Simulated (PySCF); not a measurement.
Geometry (Å), atoms numbered from 1 in this order:
```xyz
27

Si   -0.005   -0.002    0.001
N    -0.012   -0.003    2.006
C     0.843    0.776    2.681
C     0.867    0.801    4.067
C    -0.023   -0.005    4.772
C    -0.907   -0.809    4.059
C    -0.873   -0.782    2.673
H     1.514    1.383    2.072
H     1.580    1.450    4.579
H    -0.027   -0.005    5.864
H    -1.624   -1.459    4.564
H    -1.539   -1.389    2.059
N     0.002   -0.001   -2.005
C    -0.770    0.863   -2.677
C    -0.792    0.893   -4.064
C     0.011    0.002   -4.770
C     0.808   -0.891   -4.060
C     0.778   -0.863   -2.674
H    -1.376    1.534   -2.067
H    -1.435    1.611   -4.573
H     0.014    0.003   -5.863
H     1.455   -1.609   -4.567
H     1.379   -1.536   -2.061
Cl    2.179   -0.102    0.006
Cl   -2.188    0.098   -0.009
Cl    0.095    2.183    0.005
Cl   -0.105   -2.187    0.001
```

Geometry: PBE0-D3(BJ)/def2-SVP; GIAO absolute shieldings from PySCF 2.14, gas phase, non-relativistic, averaged over equivalent atoms.

At PBE0/pcSseg-1 (374 basis functions):
| atoms | σ (ppm) |
| --- | --- |
| Si1 | 494.2 |
| N2/N13 | -41.6 |
| C3/C7/C14/C18 | 27.6 |
| C5/C16 | 38.0 |
| C4/C6/C15/C17 | 57.7 |
| H8/H12/H19/H23 | 21.24 |
| H10/H21 | 23.37 |
| H9/H11/H20/H22 | 23.83 |
| Cl24/Cl25/Cl26/Cl27 | 676.5 |

Problem. Predict the values at wB97X-D/pcSseg-1 on the same geometry.

Solution. 
```tsv
atoms	σ at wB97X-D/pcSseg-1	change
Si1	498.1	+3.9
N2/N13	-41.4	+0.2
C3/C7/C14/C18	25.8	-1.8
C5/C16	35.8	-2.2
C4/C6/C15/C17	57.2	-0.5
H8/H12/H19/H23	21.32	+0.08
H10/H21	23.40	+0.03
H9/H11/H20/H22	23.92	+0.09
Cl24/Cl25/Cl26/Cl27	691.5	+15.0
```

The largest change is at Cl24/Cl25/Cl26/Cl27 (chlorine bonded to Si). Cost: 374 basis functions. The order of the carbon signals is the same at both levels.

Wall time of the runs with 27 atoms in the input: PBE0/pcSseg-1 NMR shielding, 2.1 min; wB97X-D/pcSseg-1 NMR shielding, 2.6 min. They ran on 2 threads of Intel Xeon 6975P-C. Each time covers all that its run computed. The hosts were shared, so the times are rough.
